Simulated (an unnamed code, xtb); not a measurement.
**C5H3Cl3: which of two isomers lies lower**

Structure a is `C#C/C=C/C(Cl)(Cl)Cl`, a singlet and structure b is `C#C/C=C(/Cl)C(Cl)Cl`, a singlet. Both are isolated molecules in the gas phase, relaxed with PBE0-D3(BJ)/def2-SVP, each in the lowest conformer that the search found.

Quicker runs give these differences E(b) − E(a): GFN2-xTB −15.0 kJ/mol; HF/STO-3G −29.2 kJ/mol (at GFN2-xTB geometries); r2SCAN-D4/def2-SVP −23.1 kJ/mol (at GFN2-xTB geometries).

**Question.** Estimate E(b) − E(a) at the level CCSD(T)/def2-SVP + ΔMP2/def2-TZVPP.

**Answer.** Calculated at CCSD(T)/def2-SVP + ΔMP2/def2-TZVPP: E(b) − E(a) = −25.3 kJ/mol, so structure b lies lower.

Level by level:

| level | geometry | E(b) − E(a) (kJ/mol) | departure from the last row (kJ/mol) | job, with rough time for the two |
| --- | --- | --- | --- | --- |
| GFN2-xTB | GFN2-xTB | −15.0 | +10.2 | optimisation |
| HF/STO-3G | GFN2-xTB | −29.2 | −3.9 | single point, 0.48 s |
| r2SCAN-D4/def2-SVP | GFN2-xTB | −23.1 | +2.2 | single point, 4.5 s |
| PBE0-D3(BJ)/def2-SVP | PBE0-D3(BJ)/def2-SVP | −24.9 | +0.4 | optimisation, 35 s |
| HF/def2-SVP | PBE0-D3(BJ)/def2-SVP | −26.8 | −1.6 | part of the CCSD(T) run |
| MP2/def2-SVP | PBE0-D3(BJ)/def2-SVP | −22.0 | +3.2 | part of the CCSD(T) run |
| CCSD(T)/def2-SVP | PBE0-D3(BJ)/def2-SVP | −20.8 | +4.5 | single point |
| CCSD(T)/def2-SVP + ΔMP2/def2-TZVPP | PBE0-D3(BJ)/def2-SVP | −25.3 |  | single point, 76 s |

As drawn, both hold the same kinds of bond in the same numbers.

The levels shown agree on the order. The largest departure from CCSD(T)/def2-SVP + ΔMP2/def2-TZVPP is that of GFN2-xTB, 10.2 kJ/mol. The last row adds to CCSD(T) the change of the MP2 difference between the two basis sets, here −4.5 kJ/mol.

With thermal terms from frequencies at re-optimised GFN2-xTB minima (ideal gas, soft modes damped towards free rotors, one conformer each, 298.15 K, 1 atm): on the last row, ΔE + ΔZPE = −23.3, ΔH = −23.9, ΔG = −23.0 kJ/mol.

The correlated steps freeze 20 core orbitals. Codes used: unnamed code, xtb 6.7.1; the last row on 4 threads of Arm Neoverse V1 on a shared host.
